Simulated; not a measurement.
The gradient vanishes at this geometry of [CH7Si2]+ (point group Cs).

```xyz
10

Si     1.6333     0.3804    -0.1721
C      0.1974    -0.6096    -0.5108
Si    -1.3783     0.0857     0.4492
H      2.4872     0.1126     0.9873
H      1.9409     1.5730    -0.9648
H     -0.0909    -0.5806    -1.5657
H      0.3044    -1.6374    -0.1518
H     -2.4538    -0.8347     0.0652
H     -1.5870     1.4645    -0.0201
H     -1.0533     0.0463     1.8837
```
Charge +1, spin multiplicity 1.

### Question
A frequency calculation with frozen-core MP2/def2-TZVP, restricted follows. What does it show?

### Answer
Minimum. Modes (cm⁻¹): 70, 136, 190, 506, 539, 558, 581, 754, 831, 855, 941, 943, 968, 975, 1014, 1031, 1388, 2324, 2344, 2362, 2366, 2403, 3077, 3164. Another start of this set ends 11.2 kcal/mol lower at this level (bonds 2 C–H, 2 C–Si, 6 H–Si, 1 Si–Si; C2v).
